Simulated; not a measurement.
Gas-phase electronic energies from the program, PBE0-D4/def2-TZVP geometries. CCSD(T)/CBS adds triple-zeta CCSD(T) − MP2 to the extrapolated MP2 energy (def2 sets, frozen cores). Functionals use def2-TZVPP. For Se outer-core shells are correlated without core-valence functions, which leaves a few kJ/mol of doubt a bond. Scalar relativity is left out up to krypton. Each species was taken in one conformer, which may not be the lowest.

`C/N=C\[Se]C` + `[CH3][Al]([OH])[F]` → `C[O][Al]([CH3])[F]` + `C[Se]C=N`  (substitution at a C–N bond)

`C/N=C\[Se]C`:

```xyz
12

C     0.878    0.862    2.037
N     1.422    0.011    1.011
C     0.726   -0.261    0.005
Se   -1.055    0.349   -0.367
C    -1.286   -0.704   -1.984
H     1.410    0.697    2.974
H     1.010    1.913    1.758
H    -0.195    0.688    2.203
H     1.131   -0.898   -0.783
H    -2.247   -0.417   -2.410
H    -0.496   -0.473   -2.696
H    -1.297   -1.766   -1.747
```

`[CH3][Al]([OH])[F]`:

Z-matrix (Å, degrees):
```
C
Al 1 1.930
H 1 1.094 2 110.7
H 1 1.093 2 110.7 3 -118.2
H 1 1.091 2 111.9 3 120.8
O 2 1.689 1 120.6 3 61.4
F 2 1.654 1 121.2 3 -118.5
H 6 0.956 2 123.8 1 -179.9
```

`C[O][Al]([CH3])[F]`:

Cartesian coordinates in Å:
```
C -2.032 0.977 0.165
O -0.770 0.539 -0.248
Al 0.442 -0.438 0.376
C 2.076 -0.765 -0.598
F 0.198 -1.122 1.862
H -2.051 2.071 0.215
H -2.793 0.661 -0.556
H -2.310 0.585 1.150
H 2.944 -0.414 -0.032
H 2.222 -1.835 -0.769
H 2.072 -0.259 -1.565
```

`C[Se]C=N`:

```xyz
9

C    -1.515    0.395   -0.501
Se   -0.129    1.182    0.609
C     1.138   -0.215    0.423
N     2.257   -0.157    0.996
H    -2.339    1.106   -0.513
H    -1.861   -0.545   -0.074
H    -1.155    0.251   -1.518
H     0.784   -1.035   -0.216
H     2.819   -0.982    0.794
```

```
             species  ωB97X-V energy (Eh)
       `C/N=C\[Se]C`          -2574.60378
`[CH3][Al]([OH])[F]`           -458.15205
`C[O][Al]([CH3])[F]`           -497.44870
          `C[Se]C=N`          -2535.28998
```

Question: Work out ΔE.

Answer: ΔE = (-497.44870) + (-2535.28998) − (-2574.60378) − (-458.15205) = 0.01715 Eh = +45.0 kJ/mol. CCSD(T)/CBS gives +54.1 kJ/mol.

Largest T1 diagnostic among the species: 0.012.

In def2-TZVPP, CCSD(T) changes the Hartree–Fock value by +20.5 kJ/mol (the triples alone add +3.8 kJ/mol) and MP2 changes it by +28.2 kJ/mol. The D4 term adds +3.8 kJ/mol with B3LYP and +1.9 kJ/mol with PBE0; it sums over pairs of atoms, weighted by their polarisabilities, and B3LYP, whose exchange is more repulsive, gets the larger term.

B3LYP here is the variant with VWN-RPA as its local correlation; programs differ in this.

Wall times of runs on species here (8 to 12 atoms): PBE0-D4/def2-TZVPP single point (4 runs), 1.4 to 2.1 s each; wB97X-V/def2-TZVPP single point (4 runs), 3.4 to 5.5 s each; PBE0-D4/def2-TZVP relaxation (4 runs), 15 to 46 s each; PBE0-D4/def2-TZVP vibrational analysis (3 runs), 60 s to 1.7 min each; CCSD(T)/def2-TZVPP single point (4 runs), 35 s to 1.8 min each. They ran on 2 to 4 threads of AMD EPYC 9R45 or Arm Neoverse V2 (where recorded). Some hosts were shared with other jobs. The program was a development build.
